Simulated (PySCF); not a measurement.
C3H12Si3, SMILES [SiH3][SiH2][SiH]1CCC1. Atoms are numbered in the order given.

```xyz
18

Si    -0.9451     2.2130     0.0000
Si     1.1821     1.2252     0.0000
Si     0.9575    -1.1074     0.0000
C     -0.3869    -1.7205     1.1995
C     -1.3688    -1.6531     0.0000
C     -0.3869    -1.7205    -1.1995
H     -1.7071     1.7806    -1.2134
H     -0.8594     3.7062     0.0000
H     -1.7071     1.7806     1.2134
H      1.9320     1.6885    -1.2125
H      1.9320     1.6885     1.2125
H      2.3014    -1.7725     0.0000
H     -0.6666    -1.1486     2.0955
H     -0.1903    -2.7626     1.5002
H     -1.8938    -0.6833     0.0000
H     -2.1510    -2.4307     0.0000
H     -0.1903    -2.7626    -1.5002
H     -0.6666    -1.1486    -2.0955
```

Geometry optimised at PBE0-D3(BJ)/def2-SVP. The structure was generated by enumeration, and PubChem lists no compound with its InChIKey, so it may never have been made. One conformer was computed; it need not be the lowest.

Two levels are set side by side: PBE/pcSseg-1 (PySCF) and KT2/pcSseg-1 (PySCF). GIAO shifts against TMS (²⁹Si), TMS (¹H), TMS (¹³C) at the same level; non-relativistic, no solvent, atoms listed together averaged. Differences are taken from unrounded values.

```csv
quantity,KT2,PBE,PBE minus KT2
δ(²⁹Si) of Si1 (ppm),-109.3,-111.1,-1.8
δ(²⁹Si) of Si2 (ppm),-118.6,-121.4,-2.8
δ(²⁹Si) of Si3 (ppm),-15.7,-19.6,-3.9
"δ(¹³C) of C4, C6 (ppm)",16.0,14.9,-1.1
δ(¹³C) of C5 (ppm),31.7,29.9,-1.8
"δ(¹H) of H10, H11 (ppm)",3.78,3.80,0.02
δ(¹H) of H12 (ppm),5.86,5.82,-0.04
```

Rough cost on one machine, each run with all the roots and properties that it gave: KT2 against PBE within a factor of 2.
